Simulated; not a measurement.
Reactions of CH$_{7}$NSeSi (`C[SiH](N)[SeH]`).

Program: an electronic-structure code. Geometries: PBE0-D4/def2-TZVP. ΔE: electronic, gas phase. CCSD(T)/CBS adds triple-zeta CCSD(T) − MP2 to the extrapolated MP2 energy (def2 sets, frozen cores). This one scheme is used for every species. DFT in def2-TZVPP. B3LYP here is the variant with VWN-RPA as its local correlation; programs differ in this. For Br, Se outer-core shells are correlated without core-valence functions, which leaves a few kJ/mol of doubt a bond. Scalar relativity is left out up to krypton. One conformer a species, not always the lowest.

```csv
reaction,PBE-D4 (kJ/mol),B3LYP-D4 (kJ/mol),CCSD(T)/CBS(def2) (kJ/mol)
`C[SiH](N)[SeH]` + `CO[SiH2][SiH2]N` → `C[SiH](N)[SiH2]N` + `CO[SiH2][SeH]`,6,7,6
`C[SiH](N)[SeH]` + HBr → `C[SiH](N)Br` + H₂Se,-41,-44,-43
`C[SiH](N)[SeH]` → `C[Si]N` + H₂Se,223,221,232
`C[SiH](N)[SeH]` + CH₃OH → `CO[SiH](C)[SeH]` + NH₃,-49,-53,-52
`C[SiH](N)[SeH]` + `C=C[SiH3]` → `C=C([SiH3])[SeH]` + `C[SiH2]N`,101,104,107
`C[SiH](N)[SeH]` + SiH₄ → `N[SiH]([SiH3])[SeH]` + CH₄,-10,0,4
`C[SiH](N)[SeH]` + `COCN` → `CO[SiH](C)N` + `NC[SeH]`,-24,-36,-36
```

Largest T1 diagnostic: 0.013, for `C[Si]N`.

Wall-clock times of runs on species here: PBE0-D4/def2-TZVP vibrational analysis (13 runs), 1.7 s to 3.9 min each. They ran on 2 to 4 threads of various AMD EPYC and Arm Neoverse processors (where recorded). Some shared hosts; development build.
